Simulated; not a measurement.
The gradient vanishes at this geometry of Si(Me)Cl3 (point group C3v).

```xyz
8

C     -1.0532    -0.0001     0.1448
Si     0.7859     0.0001    -0.1649
Cl     1.8346    -0.0003     1.6067
Cl     1.3548    -1.6637    -1.2357
Cl     1.3547     1.6644    -1.2348
H     -1.2549     0.0004     1.2241
H     -1.5111     0.8925    -0.3015
H     -1.5108    -0.8932    -0.3007
```
Charge 0, spin multiplicity 1.

**Question.** Minimum or saddle, according to PBE/def2-TZVP, restricted?

**Answer.** First-order saddle, 157i cm⁻¹. Vibrational wavenumbers (cm⁻¹): 157i, 151, 151, 221, 221, 226, 432, 554, 554, 727, 793, 793 (the lowest ones). The lowest imaginary mode moves mainly H8, H7, H6. Stepping along it and relaxing lowers the energy by 6.33 kJ/mol: the bonds are kept (that point against this one: another conformation, Cl–Si–C–H torsions 60° against 0/120°), and the point group is then C3v (minimum).
